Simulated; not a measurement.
Born–Oppenheimer molecular dynamics of AlFH₅OSi (9 atoms, charge 1, multiplicity 1). It starts at the highest image of a converged band. Of that band: Neighbouring images differ by up to 1.2 eV, so the band resolves the path poorly. A vibrational analysis at the climbing image gives one clearly imaginary mode, 1304i cm⁻¹, and a faint second one (22i cm⁻¹) that may be numerical noise or a soft torsion: probably a first-order saddle point.

Method: UKS BLYP-D4/6-31G.

- ensemble: NVE (velocity Verlet)
- time step: 0.5 fs
- steps asked: 200
- starting velocities drawn for: 100 K
- seed: 11115

First frame:

```xyz
9
Properties=species:S:1:pos:R:3
F -1.490 2.332 -1.039
Al -0.377 0.872 -0.913
O 0.081 -0.219 0.240
Si 0.658 -1.443 1.414
H -0.247 1.414 -2.542
H -0.976 2.169 -2.161
H 2.087 -1.077 1.686
H 0.505 -2.760 0.712
H -0.241 -1.287 2.603
```

Problem. How far do the bonds stretch over the last three quarters of this one trajectory? (Pairs bonded in most of those frames.)

Solution. 
| bond | mean (Å) | spread (Å) | shortest | longest |
| --- | --- | --- | --- | --- |
| F1–Al2 | 1.691 | 0.056 | 1.60 | 1.80 |
| Al2–O3 | 1.655 | 0.024 | 1.61 | 1.69 |
| O3–Si4 | 1.816 | 0.050 | 1.71 | 1.89 |
| Si4–H7 | 1.500 | 0.020 | 1.47 | 1.53 |
| Si4–H8 | 1.500 | 0.011 | 1.48 | 1.52 |
| Si4–H9 | 1.501 | 0.006 | 1.49 | 1.51 |
| H5–H6 | 0.755 | 0.030 | 0.71 | 0.81 |

Mean temperature of the second half: 714 K. The conserved energy stayed within 0.096 meV per atom of its start (net change 0.033 meV per atom), so the integration is sound. The system heated up, since it started high on the potential surface and ran downhill. A run of 0.1 ps of so small a system gives no equilibrium averages. The orbitals stay closed-shell, which can raise the energy where a bond breaks towards radicals; this wasn't checked here. Limits of this set-up: no polarisation functions, the dipole of an ion depends on the origin.

Time of the run: 8.6 min on 1 thread of Arm Neoverse V2, with other jobs on the host, peak memory 0.12 GiB.
